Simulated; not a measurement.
Gas-phase electronic energies from the program, PBE0-D4/def2-TZVP geometries. CBS: MP2 limit from def2 TZ/QZ plus the TZ coupled-cluster correction, frozen cores. DFT in def2-TZVPP. For Br outer-core shells are correlated without core-valence functions, which leaves a few kJ/mol of doubt a bond. Scalar relativity is left out up to krypton. One conformer a species, not always the lowest.

Consider the ligand exchange at a B–Br bond: `CB([SiH3])Br` + CH₃NH₂ → `CNB(C)[SiH3]` + HBr.

| level | ΔE (kJ/mol) | difference from CCSD(T)/CBS |
| --- | --- | --- |
| PBE-D4 | -58.1 | -5.2 |
| BLYP-D4 | -61.7 | -8.8 |
| PBE0-D4 | -56.3 | -3.4 |
| PBE | -55.7 | -2.8 |
| r2SCAN | -53.8 | -0.9 |
| r2SCAN0 | -53.1 | -0.2 |
| CCSD/def2-SVP | -72.3 | -19.4 |
| CCSD(T)/def2-SVP | -74.1 | -21.2 |
| CCSD/def2-TZVPP | -55.6 | -2.7 |
| MP2/CBS(def2) | -49.5 | 3.4 |
| CCSD(T)/CBS | -52.9 | 0 |

Problem. What do rigid-rotor, harmonic-oscillator terms from PBE0-D4/def2-TZVP frequencies (298.15 K, 1 bar) make of the CCSD(T)/CBS value? (Best estimate.)

Solution. Computed: ΔZPE = -6.1 kJ/mol, ΔH = -58.1 kJ/mol, ΔS = -33 J/(mol·K), ΔG = -48.3 kJ/mol. Modes under 50 cm⁻¹ make the entropy rough.

Largest T1 diagnostic among the species: 0.013.

At CCSD(T), def2-SVP lies −21.2 kJ/mol from the extrapolated value and def2-TZVPP −4.1 kJ/mol. In def2-TZVPP, CCSD(T) changes the Hartree–Fock value by −13.0 kJ/mol (the triples alone add −1.4 kJ/mol) and MP2 changes it by −9.6 kJ/mol. Leaving LDA and LC-ωPBE aside and taking each functional with its dispersion term where it has one, the values, not all of them listed here, spread over 11.1 kJ/mol, from CAM-B3LYP-D4 to PBE-QIDH. LDA lies −17.2 kJ/mol from PBE without D4.

CCSD(T)/CBS has its own doubt, a few kJ/mol and more with outer-core shells, so smaller differences from it don't rank the levels.

Wall times of runs on species here (2 to 15 atoms): BLYP-D4/def2-TZVPP single point (4 runs), 0.44 to 2.9 s each; PBE-D4/def2-TZVPP single point (4 runs), 0.55 to 3.6 s each; CCSD(T)/def2-SVP single point (4 runs), 0.45 to 9.5 s each; CAM-B3LYP-D4/def2-TZVPP single point (4 runs), 0.53 to 4.7 s each; PBE0-D4/def2-TZVP relaxation (4 runs), 2.5 to 38 s each; PBE0-D4/def2-TZVP vibrational analysis (4 runs), 3.5 s to 4.3 min each. They ran on 2 to 4 threads of AMD EPYC 7R13 or AMD EPYC 9R45 (where recorded). Some hosts were shared, and the program was a development build.
